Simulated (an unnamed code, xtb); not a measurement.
## Two structures of CH6BLiOSi

Structure I is a singlet given by its coordinates and structure II is a singlet given by its coordinates. Both are isolated molecules in the gas phase, relaxed with PBE-D3(BJ)/def2-SVP.

I (Å):

```yaml
atoms:
  - { symbol: C, position_ang: [-1.3831, 0.6015, 0.0045] }
  - { symbol: B, position_ang: [-1.8027, -0.9042, 0.3418] }
  - { symbol: Li, position_ang: [0.0029, -3.1841, -0.1868] }
  - { symbol: O, position_ang: [-0.9700, -1.9266, 0.1611] }
  - { symbol: Si, position_ang: [-1.6575, 0.9088, -1.8357] }
  - { symbol: H, position_ang: [-2.9641, -1.0989, 0.7368] }
  - { symbol: H, position_ang: [-1.9824, 1.3498, 0.5651] }
  - { symbol: H, position_ang: [-0.3027, 0.7787, 0.1993] }
  - { symbol: H, position_ang: [-3.0816, 0.6226, -2.2425] }
  - { symbol: H, position_ang: [-1.3550, 2.3300, -2.2506] }
  - { symbol: H, position_ang: [-0.7670, 0.0119, -2.6631] }
```

Close contacts (Å): C1–B2 1.60, C1–Si5 1.89, B2–O4 1.33, Li3–O4 1.63, C1–H7 1.11, C1–H8 1.11, B2–H6 1.24, Si5–H9 1.51, Si5–H10 1.51, Si5–H11 1.51.

II (Å):

```xyz
11

C     1.3115   -0.1674    0.4839
B     0.0059    0.3917   -0.3500
Li   -0.8610   -0.1630   -2.2383
O     0.6690    0.5193   -1.8242
Si    2.1983    0.1927   -1.1220
H     3.0973    1.4029   -1.1693
H     2.9047   -0.9186   -1.8695
H     1.2845   -1.2400    0.7592
H     1.6177    0.4283    1.3642
H    -0.4772    1.4685    0.0041
H    -0.9414   -0.4656   -0.5007
```

Close contacts (Å): C1–B2 1.65, C1–Si5 1.87, B2–Li3 2.15, B2–O4 1.62, Li3–O4 1.73, O4–Si5 1.71, C1–H8 1.11, C1–H9 1.11, B2–H10 1.23, B2–H11 1.29, Li3–H11 1.77, Si5–H6 1.51, Si5–H7 1.51.

Estimate which is lower in electronic energy at CCSD(T)/def2-SVP + ΔMP2/def2-TZVPP, and by roughly how much.

Not settled: CCSD(T)/def2-SVP + ΔMP2/def2-TZVPP gives E(II) − E(I) = −0.220 eV, but this leans on the basis-set step: CCSD(T) alone gives +0.013 eV.

Level by level:

```json
{"level": "PBE-D3(BJ)/def2-SVP", "geometry": "PBE-D3(BJ)/def2-SVP", "E(II) − E(I) (eV)": "−0.062", "departure from the last row (eV)": "+0.158", "job, with rough time for the two": "optimisation, 84 s"}
{"level": "HF/def2-SVP", "geometry": "PBE-D3(BJ)/def2-SVP", "E(II) − E(I) (eV)": "+0.284", "departure from the last row (eV)": "+0.504", "job, with rough time for the two": "part of the CCSD(T) run"}
{"level": "MP2/def2-SVP", "geometry": "PBE-D3(BJ)/def2-SVP", "E(II) − E(I) (eV)": "−0.016", "departure from the last row (eV)": "+0.205", "job, with rough time for the two": "part of the CCSD(T) run"}
{"level": "CCSD(T)/def2-SVP", "geometry": "PBE-D3(BJ)/def2-SVP", "E(II) − E(I) (eV)": "+0.013", "departure from the last row (eV)": "+0.233", "job, with rough time for the two": "single point"}
{"level": "CCSD(T)/def2-SVP + ΔMP2/def2-TZVPP", "geometry": "PBE-D3(BJ)/def2-SVP", "E(II) − E(I) (eV)": "−0.220", "departure from the last row (eV)": "", "job, with rough time for the two": "single point, 31 s"}
```

HF/def2-SVP puts the two in the other order. MP2/def2-SVP, CCSD(T)/def2-SVP find them nearly level. The largest departure from CCSD(T)/def2-SVP + ΔMP2/def2-TZVPP is that of HF/def2-SVP, 0.504 eV. Levels run at GFN2-xTB geometries aren't shown. The last row adds to CCSD(T) the change of the MP2 difference between the two basis sets, here −0.233 eV, a large step that makes the value less sure.

With harmonic frequencies from PBE-D3(BJ)/def2-SVP (ideal gas, rigid rotor, one conformer each, 298.15 K, 1 atm): on the last row, ΔE + ΔZPE = −0.156 eV. A mode under 50 cm⁻¹ makes harmonic enthalpies and free energies unreliable, so none is given.

The correlated steps freeze 8 core orbitals; the last core shell of Li is correlated, in a basis made for valence electrons. Run with the unnamed code; the last row on 2 threads of Intel(R) Xeon(R) Processor @ 2.70GHz on a shared host.

Timing: 14 timed runs behind this (inputs of 11 atoms), on 2 threads of Intel Xeon at 2.7 GHz. The machines were shared, and the unnamed code was a development build.
